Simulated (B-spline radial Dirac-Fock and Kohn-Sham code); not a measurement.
## Auger decay of the L2 hole in Es⁴⁺

System: Es⁴⁺ in the configuration [Rn] 5f9, inside a Watson sphere of charge -4 and radius 1.6 Å (a model of the Madelung potential; inside it an electron's potential energy is raised by 36.0 eV).

The computed values come from a radial finite-basis atomic code: independent-particle rates on relativistic LDA orbitals of the hole state (multipoles up to L = 3, Coulomb Auger matrix elements, transition energies from Dirac-Fock). Kinetic energies are configuration averages from the vacuum level; the two-hole energies are estimated from single-hole states.

```csv
transition,kinetic energy (eV),width (meV),share (%)
L2-L3M3,59.51,221,3.8
L2-L3M4,685.7,1320,22.5
L2-L3M5,948.0,285,4.9
L2-L3N2,3700.2,268,4.6
L2-L3N3,4063.5,49.7,0.8
L2-L3N4,4367.6,270,4.6
L2-L3N5,4434.6,61.8,1.1
L2-L3O2,5072.1,63.5,1.1
L2-L3O4,5288.5,57.3,1.0
L2-M1M2,12192.3,162,2.8
L2-M2M2,12589.2,159,2.7
L2-M2M3,13906.5,364,6.2
L2-M2M4,14556.7,156,2.7
L2-M2M5,14794.6,217,3.7
L2-M3M4,15852.2,177,3.0
L2-M4M4,16490.2,120,2.1
L2-M4M5,16739.1,482,8.2
L2-M2N2,17527.5,70.7,1.2
L2-M2N3,17884.1,95.9,1.6
L2-M2N5,18254.1,56.6,1.0
L2-M3N2,18822.5,63.4,1.1
L2-M4N4,20138.7,51.7,0.9
L2-M4N5,20201.3,115,2.0
L2-M5N4,20385.2,83.9,1.4
```

Coster-Kronig rates are the weakest part of this model and often come out 1.5 to 2.5 times too large. The listed channels hold 85 % of the non-radiative rate. Summed by principal shells, of 5.85 eV in all: LMM 32.8 %, LLM 31.1 %, LMN 14.9 %, LLN 12.0 %, LMO 3.4 %, LLO 2.7 %.
